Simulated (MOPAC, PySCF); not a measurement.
[Zr(F)3(N(CH3)2)], neutral singlet in the gas phase. 

Z-matrix (Å, degrees):
```
N
C 1 1.4600
H 2 1.1051 1 110.42
H 2 1.1099 3 107.60 1 -121.76
H 2 1.1099 3 107.92 4 -116.18
C 1 1.4606 2 113.97 3 179.84
H 6 1.1053 1 110.44 2 179.98
H 6 1.1099 7 107.56 1 121.74
H 6 1.1099 7 107.92 8 116.17
Zr 1 2.0280 2 123.46 3 4.74
F 10 1.9241 1 107.25 2 -154.40
F 10 1.9243 11 116.44 7 -142.25
F 10 1.9277 11 109.01 7 93.88
```
Charge 0, spin multiplicity 1.

All levels are single points at this geometry (TPSS-D3(BJ)/def2-SVP); Pople sets use spherical d functions. Orbital energies aren't observables, and empty levels follow the basis.

TPSSh-D3(BJ)/def2-TZVP in PySCF gives dipole (D) = 2.76.

**Question.** Estimate the dipole (D) from each of these levels: B3LYP-D3(BJ)/def2-TZVP in PySCF; BP86/6-31G* (LANL2DZ on Zr) in PySCF; M06-2X/6-31G* (LANL2DZ on Zr) in PySCF; PBE/6-31G* (LANL2DZ on Zr) in PySCF; SVWN5/6-31G* (LANL2DZ on Zr) in PySCF; HF/6-31G* (LANL2DZ on Zr) in PySCF; PM6 in MOPAC; PM7 in MOPAC.

**Answer.** 
| level | dipole (D) |
|---|---|
| B3LYP-D3(BJ)/def2-TZVP in PySCF | 2.84 |
| BP86/6-31G* (LANL2DZ on Zr) in PySCF | 2.83 |
| M06-2X/6-31G* (LANL2DZ on Zr) in PySCF | 3.01 |
| PBE/6-31G* (LANL2DZ on Zr) in PySCF | 2.83 |
| SVWN5/6-31G* (LANL2DZ on Zr) in PySCF | 2.99 |
| HF/6-31G* (LANL2DZ on Zr) in PySCF | 2.81 |
| PM6 in MOPAC | 2.68 |
| PM7 in MOPAC | 2.58 |
